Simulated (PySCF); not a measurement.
Ga(H)2(F)(MeCN) (C2H5FGaN), SMILES CC#N.[F][GaH2] (of its parts, which are bonded in the computed structure), neutral, multiplicity 1. Atoms are numbered in the order given.

```xyz
10

Ga    -0.8824     0.0317    -0.8742
H     -0.8540    -1.3910    -1.5329
H     -2.1118     0.7282    -0.1944
F      0.2812     1.1749    -1.5907
C      2.0206    -0.6172     2.8557
C      1.0805    -0.4677     1.7489
N      0.3443    -0.3460     0.8738
H      2.0021     0.2892     3.4773
H      3.0338    -0.7653     2.4558
H      1.7370    -1.4863     3.4661
```
Charge 0, spin multiplicity 1.

Coordinates come from a ωB97X-D3(BJ)/def2-SVP optimisation. The structure was generated by enumeration; whether it is a known compound was not checked.

Calculation: ωB97X-D3(BJ)/def2-SVP run with PySCF.

Frequencies are harmonic and unscaled.

A small imaginary wavenumber (i) marks a very flat motion, where grid noise or a shallow saddle decides the sign.

Computed vibrational spectrum:
```csv
mode,ν (cm⁻¹),IR (km/mol),moving atoms (share of kinetic energy)
1,13i,0.1,H 95 %
2,47,4.9,"F 42 %, N 22 %, C 22 %, H 11 %"
3,75,1.9,"N 53 %, C 22 %, H 21 %"
4,183,2.3,"N 37 %, F 30 %, C 22 %"
5,205,37.2,"Ga 42 %, C 33 %, N 17 %"
6,385,1.8,"C 52 %, H 37 %, N 11 %"
7,410,1.6,"C 51 %, N 30 %, H 19 %"
8,503,26.9,"H 74 %, N 19 %"
9,541,80.1,H 89 %
10,666,104.2,"F 75 %, Ga 23 %"
11,705,285.4,H 95 %
12,762,121.2,H 96 %
13,970,6.4,"C 53 %, N 28 %, H 18 %"
14,1049,7.0,"H 66 %, C 34 %"
15,1050,7.1,"H 65 %, C 34 %"
16,1397,2.2,"H 76 %, C 23 %"
17,1446,15.1,H 97 %
18,1447,15.7,H 97 %
19,1992,322.6,H 98 %
20,2011,83.9,H 100 %
21,2487,79.2,"C 60 %, N 40 %"
22,3093,0.7,H 97 %
23,3206,3.2,"H 90 %, C 10 %"
24,3206,2.8,"H 90 %, C 10 %"
```
